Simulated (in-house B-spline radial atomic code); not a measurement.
Spin-orbit splittings of orbital energies (j = l + 1/2 less j = l - 1/2) and ratios of mean radii (lower j over upper j) along the 75-electron series, configuration [Xe] 4f14 5d7. Computed with a radial B-spline atomic code at the basis-set limit: Dirac-Hartree-Fock, average of the configuration, finite nuclei.

```json
{"ion": "U17+", "Z": "92", "splitting of 4p (eV)": "236.38", "radius ratio of 4p": "0.90166", "splitting of 5p (eV)": "59.864", "radius ratio of 5p": "0.9144", "splitting of 4d (eV)": "43.881", "radius ratio of 4d": "0.97063"}
{"ion": "Np18+", "Z": "93", "splitting of 4p (eV)": "251.63", "radius ratio of 4p": "0.8994", "splitting of 5p (eV)": "64.906", "radius ratio of 5p": "0.91302", "splitting of 4d (eV)": "46.558", "radius ratio of 4d": "0.97013"}
{"ion": "Pu19+", "Z": "94", "splitting of 4p (eV)": "267.72", "radius ratio of 4p": "0.89709", "splitting of 5p (eV)": "70.267", "radius ratio of 5p": "0.91157", "splitting of 4d (eV)": "49.361", "radius ratio of 4d": "0.96962"}
{"ion": "Am20+", "Z": "95", "splitting of 4p (eV)": "284.72", "radius ratio of 4p": "0.89473", "splitting of 5p (eV)": "75.973", "radius ratio of 5p": "0.91004", "splitting of 4d (eV)": "52.293", "radius ratio of 4d": "0.9691"}
{"ion": "Cm21+", "Z": "96", "splitting of 4p (eV)": "302.68", "radius ratio of 4p": "0.8923", "splitting of 5p (eV)": "82.041", "radius ratio of 5p": "0.90843", "splitting of 4d (eV)": "55.359", "radius ratio of 4d": "0.96858"}
{"ion": "Bk22+", "Z": "97", "splitting of 4p (eV)": "321.63", "radius ratio of 4p": "0.88983", "splitting of 5p (eV)": "88.485", "radius ratio of 5p": "0.90676", "splitting of 4d (eV)": "58.563", "radius ratio of 4d": "0.96804"}
{"ion": "Cf23+", "Z": "98", "splitting of 4p (eV)": "341.63", "radius ratio of 4p": "0.88729", "splitting of 5p (eV)": "95.328", "radius ratio of 5p": "0.90501", "splitting of 4d (eV)": "61.908", "radius ratio of 4d": "0.9675"}
{"ion": "Es24+", "Z": "99", "splitting of 4p (eV)": "362.73", "radius ratio of 4p": "0.88469", "splitting of 5p (eV)": "102.59", "radius ratio of 5p": "0.9032", "splitting of 4d (eV)": "65.4", "radius ratio of 4d": "0.96695"}
{"ion": "Fm25+", "Z": "100", "splitting of 4p (eV)": "385", "radius ratio of 4p": "0.88203", "splitting of 5p (eV)": "110.3", "radius ratio of 5p": "0.90131", "splitting of 4d (eV)": "69.042", "radius ratio of 4d": "0.96639"}
{"ion": "Md26+", "Z": "101", "splitting of 4p (eV)": "408.5", "radius ratio of 4p": "0.8793", "splitting of 5p (eV)": "118.47", "radius ratio of 5p": "0.89935", "splitting of 4d (eV)": "72.84", "radius ratio of 4d": "0.96582"}
{"ion": "No27+", "Z": "102", "splitting of 4p (eV)": "433.29", "radius ratio of 4p": "0.8765", "splitting of 5p (eV)": "127.14", "radius ratio of 5p": "0.89732", "splitting of 4d (eV)": "76.796", "radius ratio of 4d": "0.96524"}
{"ion": "Lr28+", "Z": "103", "splitting of 4p (eV)": "459.43", "radius ratio of 4p": "0.87364", "splitting of 5p (eV)": "136.32", "radius ratio of 5p": "0.89522", "splitting of 4d (eV)": "80.917", "radius ratio of 4d": "0.96465"}
{"ion": "Rf29+", "Z": "104", "splitting of 4p (eV)": "487.02", "radius ratio of 4p": "0.8707", "splitting of 5p (eV)": "146.06", "radius ratio of 5p": "0.89304", "splitting of 4d (eV)": "85.207", "radius ratio of 4d": "0.96406"}
{"ion": "Db30+", "Z": "105", "splitting of 4p (eV)": "516.13", "radius ratio of 4p": "0.86768", "splitting of 5p (eV)": "156.38", "radius ratio of 5p": "0.89079", "splitting of 4d (eV)": "89.67", "radius ratio of 4d": "0.96345"}
{"ion": "Sg31+", "Z": "106", "splitting of 4p (eV)": "546.84", "radius ratio of 4p": "0.86458", "splitting of 5p (eV)": "167.31", "radius ratio of 5p": "0.88846", "splitting of 4d (eV)": "94.311", "radius ratio of 4d": "0.96284"}
{"ion": "Bh32+", "Z": "107", "splitting of 4p (eV)": "579.25", "radius ratio of 4p": "0.8614", "splitting of 5p (eV)": "178.89", "radius ratio of 5p": "0.88605", "splitting of 4d (eV)": "99.135", "radius ratio of 4d": "0.96222"}
{"ion": "Hs33+", "Z": "108", "splitting of 4p (eV)": "613.46", "radius ratio of 4p": "0.85814", "splitting of 5p (eV)": "191.16", "radius ratio of 5p": "0.88356", "splitting of 4d (eV)": "104.15", "radius ratio of 4d": "0.96159"}
```

Question: With what power of Z does the column «splitting of 5p (eV)» change over this range?

Answer: A fit of the logarithm of its size against log Z from Z = 92 to 108 has slope 7.23. An unscreened hydrogenic electron would give 4 at low Z; screening and relativity both raise the apparent power.

Cost: 17 timed runs behind this needed 0.84 to 2 s of wall time each (median 1.2 s), on one thread (processor not recorded).
